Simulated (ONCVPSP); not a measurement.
## uranium: excitation energies, all-electron against ONCV

- Element: U (Z = 92)
- Generator: ONCVPSP 4.0.1
- Type: optimised norm-conserving Vanderbilt (ONCV)
- Functional: LDA (Perdew-Zunger)
- Relativity: scalar-relativistic
- Frozen core: [Xe] 4f14 5d10
- Valence charge: 14
- Reference configuration: 5f3 6s2 6p6 6d1 7s0.5 (charge +1.5)
- Partial waves: 6s+7s: rc 2.40 bohr, ncon 4, nbas 7, qcut 6.6 1/bohr, 2 projectors; 6p: rc 2.20 bohr, ncon 4, nbas 8, qcut 5.7 1/bohr, 2 projectors, debl 1.8 Ha; 6d: rc 5.72 bohr, ncon 3, nbas 8, qcut 3.5 1/bohr, 1 projector; 5f: rc 1.25 bohr, ncon 4, nbas 7, qcut 8.7 1/bohr, 2 projectors, debl 1.7 Ha
- Local potential: polynomial inside 1.10 bohr (lpopt 4, dvloc0 2 Ha)
- Core correction: none

Energies are relative to the spin-unpolarised reference configuration 5f3 6s2 6p6 6d1 7s0.5; without spin polarisation the order of configurations can differ from experiment.

Problem. Give the all-electron excitation energy and the error of the potential for: 5f3 6s2 6p6 6d1 7s2; 5f3 6s2 6p6 6d1 7s1; 5f3 6s2 6p6 6d1 7s0; 5f3 6s2 6p6 6d2 7s0.

Solution.

```json
{"valence configuration": "5f3 6s2 6p6 6d1 7s2", "charge": "0", "ΔE all-electron (eV)": "-12.403", "error AE − PS (meV)": "-17"}
{"valence configuration": "5f3 6s2 6p6 6d1 7s1", "charge": "+1", "ΔE all-electron (eV)": "-5.472", "error AE − PS (meV)": "-1.0"}
{"valence configuration": "5f3 6s2 6p6 6d1 7s0", "charge": "+2", "ΔE all-electron (eV)": "6.874", "error AE − PS (meV)": "-8.9"}
{"valence configuration": "5f3 6s2 6p6 6d2 7s0", "charge": "+1", "ΔE all-electron (eV)": "-3.897", "error AE − PS (meV)": "+55"}
```

Note: ghosts flagged at negative energy: s at -112.9 eV; GHOST(+) flagged for d at 16.1 eV, p at 49.4 eV. A true bound ghost makes a file unfit for plane-wave use.

Timing: the ONCVPSP run behind this needed 4.7 s of wall time on one thread (processor not recorded).
